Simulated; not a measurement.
Relaxation of ZnH2 (intended: bonds Zn1–H2, Zn1–H3; all coordinates scaled by 1.25). Method: PBE-D3(BJ)/def2-TZVP, unrestricted.

Input:
```yaml
crystal:
  periodic: [false, false, false]
  atoms:
    - { symbol: Zn, position_ang: [0.0, 0.0, 0.0] }
    - { symbol: H, position_ang: [0.308, -1.8475, 0.0996] }
    - { symbol: H, position_ang: [-0.308, 1.8475, -0.0996] }
basis:
  gaussian: { orbitals: def2-TZVP }
hamiltonian:
  xc: pbe
  dispersion: d3bj
magnetization:
  spin_polarized: true
  initial_magnetization: 2
relax:
  f_tol: 0.004
  max_steps: 150
  escape_saddle: false
```

Output:

```
[...]
integrals: 0.01 GiB planned
548 factors; their error is unknown
mean field: 0.15 GiB planned
mean field evaluation 1: about -48437.8773 eV, gradient 3.0e1 eV
mean field evaluation 2: about -48433.1992 eV, gradient 7.0e1 eV
mean field evaluation 4: about -48439.5354 eV, gradient 6.6e-1 eV
mean field evaluation 8: about -48439.5287 eV, gradient 2.2e-2 eV
mean field evaluation 16: about -48437.2945 eV, gradient 6.5e0 eV
mean field -48439.52867775 eV, -1780.1198454154 hartree, gradient 1.1e-5 eV, S^2 2.002298; 3 other end points of the search recorded, 0 dependent functions left out
the calculation of the forces begins
reference -48439.52871325 eV, -1780.1198467201 hartree; 17, 15 occupied and 43, 45 virtual orbitals, 548 factors
relax step   1: F+E_penalty+E_count = -48439.55397376 eV  Δ(F+E_penalty+E_count) = +0.000e0 eV  max|allowed force component| = 1.227e0 eV/Å  Δτ_max = 0.0000 Å  (64 SCF iters, accepted)
these checks for a lower state are left out or cut short: starts, cluster_reference, orbital_swaps, neighbouring_geometries, increment
integrals: 0.01 GiB planned
548 factors; their error is unknown
mean field: 0.15 GiB planned
mean field evaluation 32: about -48439.8326 eV, gradient 6.4e-2 eV
mean field -48439.82442333 eV, -1780.1307138651 hartree, gradient 1.0e-5 eV, S^2 2.002290; 0 other end points of the search recorded, 0 dependent functions left out
the calculation of the forces begins
reference -48439.82445711 eV, -1780.1307151063 hartree; 17, 15 occupied and 43, 45 virtual orbitals, 548 factors
relax step   2: F+E_penalty+E_count = -48439.86289284 eV  Δ(F+E_penalty+E_count) = -3.089e-1 eV  max|allowed force component| = 4.342e-1 eV/Å  Δτ_max = 0.1950 Å  (30 SCF iters, accepted)
these checks for a lower state are left out or cut short: starts, cluster_reference, orbital_swaps, neighbouring_geometries, increment
integrals: 0.01 GiB planned
548 factors; their error is unknown
mean field: 0.15 GiB planned
mean field -48439.90140218 eV, -1780.1335427857 hartree, gradient 3.6e-5 eV, S^2 2.002257; 0 other end points of the search recorded, 0 dependent functions left out
the calculation of the forces begins
reference -48439.90143582 eV, -1780.1335440218 hartree; 17, 15 occupied and 43, 45 virtual orbitals, 548 factors
relax step   3: F+E_penalty+E_count = -48439.94010517 eV  Δ(F+E_penalty+E_count) = -7.721e-2 eV  max|allowed force component| = 1.577e-1 eV/Å  Δτ_max = 0.1340 Å  (27 SCF iters, accepted)
these checks for a lower state are left out or cut short: starts, cluster_reference, orbital_swaps, neighbouring_geometries, increment
integrals: 0.01 GiB planned
548 factors; their error is unknown
mean field: 0.15 GiB planned
mean field -48439.92077686 eV, -1780.1342547920 hartree, gradient 1.9e-5 eV, S^2 2.002192; 0 other end points of the search recorded, 0 dependent functions left out
the calculation of the forces begins
reference -48439.92081072 eV, -1780.1342560365 hartree; 17, 15 occupied and 43, 45 virtual orbitals, 548 factors
relax step   4: F+E_penalty+E_count = -48439.95902772 eV  Δ(F+E_penalty+E_count) = -1.892e-2 eV  max|allowed force component| = 1.967e-2 eV/Å  Δτ_max = 0.1125 Å  (27 SCF iters, accepted)
these checks for a lower state are left out or cut short: starts, cluster_reference, orbital_swaps, neighbouring_geometries, increment
integrals: 0.01 GiB planned
548 factors; their error is unknown
mean field: 0.15 GiB planned
mean field -48439.92131483 eV, -1780.1342745621 hartree, gradient 1.0e-5 eV, S^2 2.002177; 0 other end points of the search recorded, 0 dependent functions left out
the calculation of the forces begins
reference -48439.92134877 eV, -1780.1342758093 hartree; 17, 15 occupied and 43, 45 virtual orbitals, 548 factors
relax step   5: F+E_penalty+E_count = -48439.95945900 eV  Δ(F+E_penalty+E_count) = -4.313e-4 eV  max|allowed force component| = 2.378e-3 eV/Å  Δτ_max = 0.0195 Å  (26 SCF iters, accepted)
integrals: 0.01 GiB planned
548 factors; their error is unknown
mean field: 0.15 GiB planned
mean field evaluation 64: about -48439.9285 eV, gradient 4.2e-2 eV
mean field -48439.92131483 eV, -1780.1342745621 hartree, gradient 1.0e-5 eV, S^2 2.002177; 1 other end points of the search recorded, 0 dependent functions left out
the calculation of the forces begins
reference -48439.92134877 eV, -1780.1342758093 hartree; 17, 15 occupied and 43, 45 virtual orbitals, 548 factors
Total energy: -48439.95949294 eV, -1780.1356775817 hartree
Atom 0 at     0.000000     0.000000    -0.000000 Å, force    -0.000000     0.000000     0.000000 eV/Å
Atom 1 at     0.383702    -2.301590     0.124080 Å, force     0.000396    -0.002378     0.000128 eV/Å
Atom 2 at    -0.383702     2.301590    -0.124080 Å, force    -0.000396     0.002378    -0.000128 eV/Å
Dipole moment:    -0.000000     0.000000    -0.000000 e Å
```

Vibrations at the relaxed geometry, end of the output:

```
integrals: 0.01 GiB planned
548 factors; their error is unknown
mean field: 0.15 GiB planned
mean field -48439.92133099 eV, -1780.1342751558 hartree, gradient 1.8e-6 eV, S^2 2.002176; 0 other end points of the search recorded, 0 dependent functions left out
the calculation of the forces begins
reference -48439.92136493 eV, -1780.1342764032 hartree; 17, 15 occupied and 43, 45 virtual orbitals, 548 factors
WARN: phonons: modes at or below zero, which the zero-point energy, F, S and C_V leave out: 3, the lowest at -884.23 cm⁻¹ …
Total energy: -48439.95949294 eV, -1780.1356775817 hartree
Atom 0 at     0.000000     0.000000     0.000000 Å, force    -0.000000     0.000000    -0.000000 eV/Å
Atom 1 at     0.383702    -2.301590     0.124080 Å, force     0.000396    -0.002377     0.000128 eV/Å
Atom 2 at    -0.383702     2.301590    -0.124080 Å, force    -0.000396     0.002377    -0.000128 eV/Å
Dipole moment:     0.000000    -0.000000     0.000000 e Å
Vibrations: -884.23 -213.09 -213.09 478.83 cm⁻¹, zero-point energy 0.029684 eV
```

Outcome: it ends as a complex of Zn + H + H (closest contact Zn1···H2 2.3 Å); saddle of order 3, 884i, 213i, 213i cm⁻¹. The multiplicity was held at 3; other spin states were not compared, and one may lie lower. Which piece holds the spin is not read from the run. The symmetry of the start probably held the run here. Following the imaginary modes down leads 0.80 eV lower, to a no bound minimum reached, the pieces drift apart (imaginary modes left, in cm⁻¹: 15i, 15i; the symmetry of the start may hold them in an orientation that does not bind) (separated HZn + H (closest contact Zn···H 5.0 Å); C∞v). At that end: Distances between the pieces and their soft modes are only loosely converged. Another start of this set ends 0.388 eV lower than that end (the intended structure, bonds Zn1–H2, Zn1–H3; C2v). <S²> = 2.00. Bonds are judged by distance (1.2 times the sum of covalent radii, 1.32 for bridging hydrogen, 1.5 where pieces are held stiffly; atoms across a flat four-ring of two O, N, S or halogen bridges, and doubly bridged s-block atoms, are not joined). Atom labels in these lines count from 1, the log counts from 0.
